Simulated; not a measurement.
Several settings on one geometry of Ta(NEt)(OSiH3)3 (C2H14NO3Si3Ta) (that of the charge 0 singlet, r2SCAN-D4/def2-SVP). The program on 2 threads of AMD EPYC 7R13 on a shared host and a share (18 GiB) of an NVIDIA H100 80GB HBM3; times are rough.

```xyz
24

Ta   -0.2008   -0.2924   -0.8890
N    -0.1808   -0.1031    0.8823
C    -0.1136    0.1015    2.2925
C     0.8964    1.1811    2.6758
H    -1.1147    0.3796    2.6770
H     0.1521   -0.8489    2.7958
H     0.9296    1.3193    3.7684
H     1.9066    0.9078    2.3317
H     0.6287    2.1437    2.2126
O     1.3179    0.6587   -1.5924
Si    2.6993    1.5766   -1.3975
H     3.1393    2.0766   -2.7312
H     3.7820    0.7406   -0.8001
H     2.4211    2.7377   -0.5013
O    -1.8449    0.4657   -1.5457
Si   -3.2984    1.2696   -1.3863
H    -4.2371    0.7903   -2.4421
H    -3.0767    2.7370   -1.5491
H    -3.8897    1.0037   -0.0407
O    -0.0863   -2.1729   -1.2874
Si    0.0188   -3.8012   -0.9417
H     1.2199   -4.3692   -1.6192
H    -1.2046   -4.4910   -1.4442
H     0.1362   -4.0108    0.5319
```

Totals from different functionals, basis sets or treatments of relativity can't be compared as stabilities.

In the def2 sets Ta takes a core potential; there is no spin–orbit coupling.

The spins typed aren't always the lowest for that charge.

**Question.** Give the basis size and estimate the energy, ⟨S²⟩ and time of these runs.

```tsv
run	method	charge	state	further keys
1	UKS BLYP-D4/def2-SVP	-1	doublet	scf: {omitted_lower_state_checks: [starts]}; forces asked
2	UKS r2SCANh-D4/def2-mTZVP	0	singlet	scf: {omitted_lower_state_checks: [starts]}; forces asked
3	RKS CAM-B3LYP-D3(BJ)/def2-mTZVP	0	singlet	scf: {omitted_lower_state_checks: [starts]}
```

**Answer.** 
```
run  functions  energy (Eh)  ⟨S²⟩  wall time
  1        240   -1290.1952  0.75        9 s
  2        273   -1290.7086  0.00       10 s
  3        273   -1290.8423     –      4.7 s
```

The highest occupied level of an anion often lies above zero with these methods, and sets without diffuse functions describe the outer electron poorly.
